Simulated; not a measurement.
All-electron atom: Db III in [Rn] 5f14 6d2 7s1. Calculated with a radial shooting solver on a logarithmic mesh with Libxc functionals: Dirac Kohn-Sham, PW91, spin-unpolarised, spherical densities, finite nucleus; open shells are shared between the two j in proportion to 2j + 1; Fermi nuclear charge, rms radius 5.96 fm (estimated from 0.836 A^(1/3) + 0.57 fm).

Radial electron density D(r) = 4 pi r^2 rho(r):

r (bohr),D(r) (e/bohr)
0.001259,62.77
0.001477,73.88
0.001733,86.22
0.002034,99.62
0.002387,113.8
0.002801,128.3
0.003313,143.3
0.003888,156.3
0.004563,167.1
0.005355,174.9
0.006284,178.6
0.007374,178.0
0.008654,173.3
0.01016,165.9
0.01201,157.7
0.0141,153.0
0.01654,154.2
0.01941,163.2
0.02278,178.5
0.02673,195.7
0.03137,207.8
0.03682,208.6
0.04355,196.5
0.05111,180.4
0.05998,172.1
0.07038,179.9
0.0826,198.6
0.09693,210.3
0.1137,199.2
0.1335,169.3
0.1579,143.6
0.1853,143.9
0.2175,157.9
0.2552,156.6
0.2995,127.7
0.3514,88.94
0.4124,65.24
0.4839,60.57
0.5725,60.57
0.6718,54.05
0.7884,42.61
0.9252,31.54
1.086,22.83
1.274,15.94
1.495,10.39
1.755,6.282
2.076,3.543
2.436,2.052
2.858,1.175
3.354,0.6180
3.936,0.2752
4.619,0.09882
5.421,0.02706
6.361,0.004914
7.525,0.0005073

D(r) has 5 maxima, at r = 0.00665, 0.0343, 0.0977, 0.236, 0.537 bohr, and minima at 0.0149, 0.0605, 0.170, 0.476 bohr, inside which lie 2.18, 10.70, 30.26, 63.81 electrons.

Run time: the run behind this needed 0.2 s (wall time) on one thread (processor not recorded).
